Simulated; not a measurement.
Species: the radium ion Ra8+. Configuration: [Hg] (the NIST ground configuration). All-electron calculation, scalar-relativistic Kohn-Sham, r2SCAN, spin-polarised, spherical densities, finite nucleus; meta-GGA in the generalised Kohn-Sham scheme; Fermi nuclear charge, rms radius 5.7211 fm. Program: a radial shooting solver on a logarithmic mesh with Libxc functionals.

Unscreened Slater integrals over Kohn-Sham orbitals (eV). They are taken over the spin-up orbitals.

F0(6s,6s): 16.016
F0(6s,5d): 18.578
G2(6s,5d): 3.4926
F0(6s,5p): 19.198
G1(6s,5p): 1.8185
F0(6s,5s): 19.561
G0(6s,5s): 1.1138
F0(5d,5d): 25.115
F2(5d,5d): 13.380
F4(5d,5d): 9.1029
F0(5d,5p): 27.066
F2(5d,5p): 14.158
G1(5d,5p): 17.592
G3(5d,5p): 11.088
F0(5d,5s): 28.187
G2(5d,5s): 12.291
F0(5p,5p): 29.702
F2(5p,5p): 16.082
F0(5p,5s): 31.316
G1(5p,5s): 20.911
F0(5s,5s): 33.343

Cost: the run behind this took 0.39 s (wall time) on one thread (processor not recorded).
